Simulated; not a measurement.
Basis sets compared for AlMe3 (C3H9Al). Charge 0, multiplicity 1. Geometry B3LYP-D4/def2-SVP. The program on 2 threads of Intel Xeon Platinum 8375C on a shared host; times are rough, and most runs start from earlier orbitals.

Cartesian coordinates in Å:
```
Al 0.005 0.008 0.002
C -0.872 0.074 1.761
C -0.730 1.037 -1.503
C 1.607 -1.104 -0.256
H -0.350 -0.507 2.540
H -1.906 -0.312 1.698
H -0.962 1.114 2.123
H -1.049 0.363 -2.320
H 0.036 1.701 -1.945
H -1.598 1.662 -1.234
H 2.033 -1.043 -1.270
H 1.383 -2.168 -0.054
H 2.403 -0.825 0.459
```

Binding counts from free atoms (Al doublet, C triplet, H doublet) in the same basis, without a counterpoise term.

```csv
level,functions,energy (Eh),HOMO (eV),LUMO (eV),binding per atom (eV),wall time
PBE-D4/def2-SVP,105,-361.6997,-6.19,-1.09,3.80,1.5 s
PBE0-D4/def2-SVP,105,-361.7552,-7.51,-0.32,3.78,1.9 s
```

Q: Estimate the rows for PBE-D4/def2-TZVP (with forces), PBE0-D4/def2-TZVP.

A: 
```tsv
level	functions	energy (Eh)	HOMO (eV)	LUMO (eV)	binding per atom (eV)	wall time
PBE-D4/def2-TZVP (with forces)	184	-361.9217	-6.27	-1.16	3.79	3.2 s
PBE0-D4/def2-TZVP	184	-361.9703	-7.55	-0.37	3.76	3.8 s
```
